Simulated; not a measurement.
Basis-set series for `NCC([SiH3])S`. Charge 0, multiplicity 1. The structure was optimised at the PBE0-D4/def2-TZVP level. It is one conformer, not always the lowest.

| functional | basis | functions | energy (Eh) | HOMO (eV) | LUMO (eV) |
| --- | --- | --- | --- | --- | --- |
| PBE0-D4 | def2-SVP | 123 | -823.32284 | -6.73 | 0.68 |
| PBE0-D4 | def2-TZVPP | 303 | -823.71536 | -6.87 | 0.20 |
| ωB97M-V | def2-SVP | 123 | -823.61118 | -8.94 | 2.60 |
| ωB97M-V | def2-TZVPP | 303 | -824.01192 | -9.11 | 1.92 |

Give the rows for def2-QZVPP. (An estimate is asked.)

The program gave:
```tsv
functional	basis	functions	energy (Eh)	HOMO (eV)	LUMO (eV)
PBE0-D4	def2-QZVPP	581	-823.74548	-6.90	0.05
ωB97M-V	def2-QZVPP	581	-824.04050	-9.15	1.51
```

Positive LUMOs are unbound and depend on the basis.

Wall-clock times of runs on this molecule (14 atoms): PBE0-D4/def2-SVP single point, 1.2 s; PBE0-D4/def2-TZVP vibrational analysis, 4.2 min. They ran on 4 threads of Intel Xeon Platinum 8488C. The hosts were shared, and the program was a development build.
